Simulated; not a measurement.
Relaxation of SnI2 (intended: SMILES [I][Sn][I]; every atom displaced at random, sigma 0.10 A; pre-relaxed with PBE0-D3(BJ)/def2-TZVP with def2 ECPs). Method: frozen-core MP2/def2-TZVP with def2 ECPs, restricted.

Input:
```yaml
crystal:
  periodic: [false, false, false]
  atoms:
    - { symbol: Sn, position_ang: [-0.029234, -0.014594, 1.166078] }
    - { symbol: I, position_ang: [1.097468, -1.782471, -0.577928] }
    - { symbol: I, position_ang: [-1.068234, 1.797065, -0.58805] }
basis:
  gaussian: { orbitals: def2-TZVP }
correlation:
  method: mp2
scf:
  omitted_lower_state_checks: [cluster_reference, increment]
magnetization:
  spin_polarized: false
relax:
  f_tol: 0.004
  max_steps: 150
  escape_saddle: false
```

Output:

```
[...]
these checks for a lower state are left out or cut short: cluster_reference, increment
integrals: 0.19 GiB planned
1517 factors; integrals over basis functions are off by at most 2.9e-4 eV
mean field: 0.81 GiB planned
mean field evaluation 1: about -21952.9027 eV, gradient 1.5e1 eV
mean field evaluation 2: about -21952.9504 eV, gradient 1.5e1 eV
mean field evaluation 4: about -21954.0045 eV, gradient 2.0e0 eV
mean field evaluation 8: about -21954.0357 eV, gradient 1.1e-1 eV
mean field -21954.03587645 eV, -806.7959374797 hartree, gradient 2.9e-6 eV, S^2 0.000000; 0 other end points of the search recorded, 0 dependent functions left out
12 core orbitals not correlated
reference -21954.03587645 eV, -806.7959374797 hartree; 24, 24 occupied and 114, 114 virtual orbitals, 1517 factors
densities: 0.67 GiB planned
second order -35.07346660 eV of doubles, -0.00000000 eV of singles
the calculation of the forces begins
mean field evaluation 16: about -21953.9654 eV, gradient 5.1e-1 eV
relax step   1: F+E_penalty+E_count = -21989.10934305 eV  Δ(F+E_penalty+E_count) = +0.000e0 eV  max|allowed force component| = 2.854e-1 eV/Å  Δτ_max = 0.0000 Å  (59 SCF iters, accepted)
these checks for a lower state are left out or cut short: starts, cluster_reference, orbital_swaps, neighbouring_geometries, increment
integrals: 0.19 GiB planned
1517 factors; integrals over basis functions are off by at most 2.7e-4 eV
mean field: 0.81 GiB planned
mean field -21954.00963298 eV, -806.7949730498 hartree, gradient 2.3e-6 eV, S^2 0.000000; 0 other end points of the search recorded, 0 dependent functions left out
12 core orbitals not correlated
reference -21954.00963298 eV, -806.7949730498 hartree; 24, 24 occupied and 114, 114 virtual orbitals, 1517 factors
densities: 0.67 GiB planned
second order -35.10470330 eV of doubles, -0.00000000 eV of singles
the calculation of the forces begins
relax step   2: F+E_penalty+E_count = -21989.11433628 eV  Δ(F+E_penalty+E_count) = -4.993e-3 eV  max|allowed force component| = 1.087e-1 eV/Å  Δτ_max = 0.0317 Å  (56 SCF iters, accepted)
these checks for a lower state are left out or cut short: starts, cluster_reference, orbital_swaps, neighbouring_geometries, increment
integrals: 0.19 GiB planned
1517 factors; integrals over basis functions are off by at most 2.8e-4 eV
mean field: 0.81 GiB planned
mean field evaluation 32: about -21954.0178 eV, gradient 5.1e-1 eV
mean field -21954.01877414 eV, -806.7953089811 hartree, gradient 2.2e-6 eV, S^2 0.000000; 0 other end points of the search recorded, 0 dependent functions left out
12 core orbitals not correlated
reference -21954.01877414 eV, -806.7953089811 hartree; 24, 24 occupied and 114, 114 virtual orbitals, 1517 factors
densities: 0.67 GiB planned
second order -35.09637665 eV of doubles, -0.00000000 eV of singles
the calculation of the forces begins
relax step   3: F+E_penalty+E_count = -21989.11515078 eV  Δ(F+E_penalty+E_count) = -8.145e-4 eV  max|allowed force component| = 5.401e-3 eV/Å  Δτ_max = 0.0090 Å  (56 SCF iters, accepted)
these checks for a lower state are left out or cut short: starts, cluster_reference, orbital_swaps, neighbouring_geometries, increment
integrals: 0.19 GiB planned
1517 factors; integrals over basis functions are off by at most 2.8e-4 eV
mean field: 0.81 GiB planned
mean field -21954.01908247 eV, -806.7953203120 hartree, gradient 2.7e-6 eV, S^2 0.000000; 0 other end points of the search recorded, 0 dependent functions left out
12 core orbitals not correlated
reference -21954.01908247 eV, -806.7953203120 hartree; 24, 24 occupied and 114, 114 virtual orbitals, 1517 factors
densities: 0.67 GiB planned
second order -35.09606985 eV of doubles, -0.00000000 eV of singles
the calculation of the forces begins
relax step   4: F+E_penalty+E_count = -21989.11515232 eV  Δ(F+E_penalty+E_count) = -1.533e-6 eV  max|allowed force component| = 2.817e-4 eV/Å  Δτ_max = 0.0005 Å  (41 SCF iters, accepted)
these checks for a lower state are left out or cut short: cluster_reference, increment
integrals: 0.19 GiB planned
1517 factors; integrals over basis functions are off by at most 2.8e-4 eV
mean field: 0.81 GiB planned
mean field evaluation 64: about -21954.0191 eV, gradient 3.2e-5 eV
mean field -21954.01908247 eV, -806.7953203120 hartree, gradient 2.7e-6 eV, S^2 0.000000; 1 other end points of the search recorded, 0 dependent functions left out
12 core orbitals not correlated
reference -21954.01908247 eV, -806.7953203120 hartree; 24, 24 occupied and 114, 114 virtual orbitals, 1517 factors
densities: 0.67 GiB planned
second order -35.09606985 eV of doubles, -0.00000000 eV of singles
the calculation of the forces begins
Total energy: -21989.11515232 eV, -808.0850770900 hartree
Atom 0 at    -0.029111    -0.014377     1.158289 Å, force     0.000005     0.000007    -0.000282 eV/Å
Atom 1 at     1.085848    -1.763472    -0.574147 Å, force     0.000047    -0.000085     0.000140 eV/Å
Atom 2 at    -1.056737     1.777849    -0.584042 Å, force    -0.000052     0.000078     0.000142 eV/Å
Dipole moment:    -0.013904    -0.006868     0.553216 e Å
Checks for a lower state left out: cluster_reference, increment
```

Vibrations at the relaxed geometry, end of the output:

```
mean field -21954.01859489 eV, -806.7953023940 hartree, gradient 2.3e-6 eV, S^2 0.000000; 0 other end points of the search recorded, 0 dependent functions left out
12 core orbitals not correlated
reference -21954.01859489 eV, -806.7953023940 hartree; 24, 24 occupied and 114, 114 virtual orbitals, 1518 factors
densities: 0.67 GiB planned
second order -35.09655173 eV of doubles, -0.00000000 eV of singles
the calculation of the forces begins
Total energy: -21989.11515261 eV, -808.0850771009 hartree
Atom 0 at    -0.029111    -0.014377     1.158289 Å, force     0.000007     0.000003    -0.000282 eV/Å
Atom 1 at     1.085848    -1.763472    -0.574147 Å, force     0.000045    -0.000083     0.000141 eV/Å
Atom 2 at    -1.056737     1.777849    -0.584042 Å, force    -0.000053     0.000079     0.000141 eV/Å
Dipole moment:    -0.013904    -0.006867     0.553216 e Å
Vibrations: 61.49 197.92 201.51 cm⁻¹, zero-point energy 0.028573 eV
Checks for a lower state left out: cluster_reference, increment
```

Outcome: the intended bonds are there; minimum. Bonds are judged by distance (1.2 times the sum of covalent radii, 1.32 for bridging hydrogen, 1.5 where pieces are held stiffly; atoms across a flat four-ring of two O, N, S or halogen bridges, and doubly bridged s-block atoms, are not joined).
